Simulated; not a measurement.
Problem. The radium ion Ra54+, configuration [Ar] 3d10 4s2 4p4. All-electron calculation, scalar-relativistic Kohn-Sham, PBEsol, spin-unpolarised, spherical densities, finite nucleus; Fermi nuclear charge, rms radius 5.7211 fm. Program: a radial shooting solver on a logarithmic mesh with Libxc functionals. Some entries of the table are withheld. Estimate them.

orbital  occ.  eigenvalue (Ry)  <r> (bohr)  <r^2> (bohr^2)
1s          2        -7871.500         (1)       0.0002965
2s          2        -1625.590     0.06114        0.004442
2p          6        -1405.373     0.05631        0.003882
3s          2        -558.5207         (2)         0.02767
3p          6        -496.0771      0.1579         0.02888
3d         10        -440.2682      0.1426         0.02365
4s          2        -268.5093      0.3094          0.1077
4p          4        -245.1331      0.3212          0.1168
4d          0        -222.9653      0.3169             (3)
5s          0        -157.3299      0.5206          0.3031

Solution. 
(1) 1s <r> (bohr): 0.01457
(2) 3s <r> (bohr): 0.1556
(3) 4d <r^2> (bohr^2): 0.1148

Cost: the run behind this took 0.09 s of wall time on one thread (processor not recorded).
